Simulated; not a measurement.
A set of 12 reactions (hydrogenolysis), with CCSD(T)/CBS values in kJ/mol:

```
                                                        reaction      ΔE
                                   `F/C=C\I` + H₂ → `C=CI` + H–F  -104.6
                              `COC(=S)SC` + H₂ → `CSC=S` + CH₃OH   -33.5
                       `F[C@H]1O[C@@H]1Cl` + H₂ → `FC1CO1` + HCl   -77.3
                       `F[SiH]1N=C1S` + H₂ → `F[SiH]1C=N1` + H₂S   -23.3
         `[Br][Al]1[NH][SiH2]1` + H₂ → `[NH]1[AlH][SiH2]1` + HBr   143.8
                           `CC(F)C=[Se]` + H₂ → `C=[Se]` + `CCF`   -35.6
                           `[F][Ge][SH]` + H₂ → `[F][GeH]` + H₂S   106.9
                           `C[SiH2]CBr` + H₂ → `C[SiH3]` + `CBr`   -19.4
     `O=C[SiH2][SiH2][AlH2]` + H₂ → `C=O` + `[AlH2][SiH2][SiH3]`   -36.0
                   `O[CH](Cl)[GeH3]` + H₂ → `O[CH2][GeH3]` + HCl   -61.6
`CC(C)(C)[O][Ga]([Cl])[Cl]` + H₂ → `[Cl][GaH][Cl]` + `CC(C)(C)O`    35.2
        `Cl[SiH2][O][GeH2][Cl]` + H₂ → `Cl[SiH2][O][GeH3]` + HCl    62.2
```

Program: an electronic-structure code. Geometries: PBE0-D4/def2-TZVP. ΔE: electronic, gas phase. CBS: MP2 limit from def2 TZ/QZ plus the TZ coupled-cluster correction, frozen cores. This one scheme is used for every species. Functionals use def2-TZVPP. def2 core potentials past Kr. For Br, Ga, Ge, I, Se outer-core shells are correlated without core-valence functions, which leaves a few kJ/mol of doubt a bond. Scalar relativity is left out up to krypton. One conformer a species, not always the lowest.

Q: Give the mean, mean absolute and largest difference (level minus CCSD(T)/CBS, kJ/mol) for: r2SCAN-D4, PBE0-D4, B2PLYP, PBE, r2SCAN, MP2/def2-TZVPP, CCSD/def2-TZVPP, CCSD(T)/def2-TZVPP, HF/def2-QZVPP, MP2/def2-QZVPP, SCS-MP2/def2-QZVPP, HF/CBS(def2), MP2/CBS(def2), CCSD/CBS(def2). (An estimate is asked.)

A: Computed: 
```csv
level,mean,mean absolute,largest
r2SCAN-D4,8.5,8.9,20.3
PBE0-D4,1.9,5.0,12.3
B2PLYP,-2.5,4.4,-11.0
PBE,2.3,9.0,19.7
r2SCAN,6.8,8.4,19.9
MP2/def2-TZVPP,5.4,5.6,12.3
CCSD/def2-TZVPP,-8.1,8.2,-14.6
CCSD(T)/def2-TZVPP,-1.9,3.2,-7.0
HF/def2-QZVPP,-22.9,23.1,-32.4
MP2/def2-QZVPP,6.4,6.9,11.5
SCS-MP2/def2-QZVPP,0.0,1.8,-3.7
HF/CBS(def2),-22.9,23.1,-32.4
MP2/CBS(def2),7.4,8.1,12.5
CCSD/CBS(def2),-6.1,6.1,-9.5
```

The largest T1 diagnostic in the set is 0.016, for `CSC=S` (customary mark 0.02).

CCSD(T)/CBS is a level of theory with its own doubt, and the functionals carry their triple-zeta basis error, so these figures describe this set and don't rank the functionals.

Wall times of runs on species here (2 to 17 atoms): PBE0-D4/def2-TZVPP single point (34 runs), 0.05 to 7.5 s each on 2 to 4 threads, plus one NVIDIA H100 GPU for 2 of the runs; CCSD(T)/def2-QZVPP single point (10 runs), 0.15 s to 1.9 min each on 2 to 4 threads; MP2/def2-QZVPP single point (23 runs), 5.5 to 50 s each on 2 to 4 threads, plus one NVIDIA H100 GPU for 3 of the runs; PBE0-D4/def2-TZVP vibrational analysis (27 runs), 0.15 s to 7.6 min each on 2 to 4 threads. They ran on various AMD EPYC, Arm Neoverse and Intel Xeon processors (where recorded). Some hosts and some GPUs were shared, so the times are rough. The program was a development build.
